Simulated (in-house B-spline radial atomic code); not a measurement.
Whole-atom quantities along the 5-electron series, configuration [He] 2s2 2p1. Breit and QED terms are first order and not part of the total energy; the density at the nucleus is averaged over the nuclear charge. Computed with a radial B-spline atomic code at the basis-set limit: Dirac-Hartree-Fock, average of the configuration, finite nuclei.

For ions that NIST doesn't list, the configuration is carried over from the isoelectronic series.

```
   ion    Z  E/Z² (Eh)  Σ<r²> (bohr²)  n(0)/Z³ (bohr⁻³)  Lamb diamagnetic shielding (ppm)  repulsion over attraction  Breit energy (eV)  vacuum polarisation (eV)  Dirac less non-relativistic energy (Eh)
Cn107+  112    -1.7062      0.0059343            18.909                           9100.67                  0.0063743             921.58                   -717.62                                 -4413.82
Fl109+  114    -1.7274      0.0055809            21.251                           9545.31                  0.0061988             988.62                   -816.91                                 -4844.33
Mc110+  115    -1.7386       0.005411            22.606                           9781.88                  0.0061118            1024.03                   -872.44                                 -5075.13
Lv111+  116    -1.7501      0.0052457            23.988                           10026.9                  0.0060262            1060.62                   -931.53                                 -5315.89
Ts112+  117     -1.762      0.0050846            25.523                             10283                  0.0059409            1098.64                   -995.38                                 -5568.38
Og113+  118    -1.7742      0.0049276            27.173                           10549.9                  0.0058565            1138.06                  -1064.02                                  -5832.7
```

With what power of Z does the column «Breit energy (eV)» change over this range?

A fit of the logarithm of its size against log Z from Z = 112 to 118 has slope 4.04.

Time and hardware: 12 timed runs behind this took 0.02 to 0.49 s of wall time each (median 0.14 s), on one thread (processor not recorded).
